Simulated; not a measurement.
Task: The table gives one normalised radial function P(r) = r R(r) (large component) of Hs in [Rn] 5f14 6d5 7s2 7p1 (r in bohr). Calculated with a radial shooting solver on a logarithmic mesh with Libxc functionals: Dirac Kohn-Sham, PBE, spin-unpolarised, spherical densities, point nucleus; open shells fill j = l - 1/2 first.

| r | P |
|---|---|
| 0.0004656 | 0.0299 |
| 0.0005508 | 0.0327 |
| 0.0006515 | 0.0357 |
| 0.0007707 | 0.0388 |
| 0.0009044 | 0.0420 |
| 0.00107 | 0.0453 |
| 0.001266 | 0.0487 |
| 0.001497 | 0.0519 |
| 0.001771 | 0.0550 |
| 0.002095 | 0.0577 |
| 0.002478 | 0.0598 |
| 0.002932 | 0.0611 |
| 0.00344 | 0.0613 |
| 0.00407 | 0.0599 |
| 0.004814 | 0.0566 |
| 0.005695 | 0.0510 |
| 0.006736 | 0.0426 |
| 0.007969 | 0.0310 |
| 0.009427 | 0.0163 |
| 0.01115 | -0.0016 |
| 0.01309 | -0.0209 |
| 0.01548 | -0.0421 |
| 0.01831 | -0.0624 |
| 0.02166 | -0.0786 |
| 0.02562 | -0.0871 |
| 0.03031 | -0.0839 |
| 0.03586 | -0.0659 |
| 0.04242 | -0.0321 |
| 0.04978 | 0.0119 |
| 0.05888 | 0.0626 |
| 0.06965 | 0.1046 |
| 0.0824 | 0.1218 |
| 0.09747 | 0.1005 |
| 0.1153 | 0.0379 |
| 0.1364 | -0.0508 |
| 0.1613 | -0.1325 |
| 0.1893 | -0.1658 |
| 0.224 | -0.1254 |
| 0.2649 | -0.0118 |
| 0.3134 | 0.1285 |
| 0.3708 | 0.2217 |
| 0.4386 | 0.2052 |
| 0.5188 | 0.0684 |
| 0.6137 | -0.1321 |
| 0.7202 | -0.2937 |
| 0.852 | -0.3486 |
| 1.008 | -0.2516 |
| 1.192 | -0.0296 |
| 1.41 | 0.2463 |
| 1.668 | 0.4950 |
| 1.973 | 0.6567 |
| 2.334 | 0.7073 |
| 2.74 | 0.6608 |
| 3.241 | 0.5430 |
| 3.834 | 0.3953 |
| 4.535 | 0.2547 |
| 5.364 | 0.1446 |
| 6.346 | 0.0714 |
| 7.507 | 0.0300 |
| 8.88 | 0.0104 |
| 10.42 | 0.0031 |
| 12.33 | 0.0007 |
| 14.58 | 0.0001 |
| 17.25 | 0.0000 |

Which n and l does it have? It may be an empty orbital.

Result: n = 7, l = 0: the number of nodes gives n - l - 1 = 6, the rise at small r points to l (this Dirac orbital starts as r^gamma with gamma = sqrt((l + 1)^2 - (Z/c)^2) = 0.62; the j = 1/2 orbital of l + 1 starts with the same power, but with a smaller coefficient, and then steepens), and the extent must fit the shell. The curve is that of 7s1/2. 7s1/2: eigenvalue -8.859 eV, 6 radial nodes at r = 0.0110, 0.0478, 0.124, 0.269, 0.551, 1.21 bohr, <r> = 2.71 bohr, 90 % of the charge inside 3.98 bohr.

Run time: the calculation behind this took 0.24 s of wall time on one thread (processor not recorded).
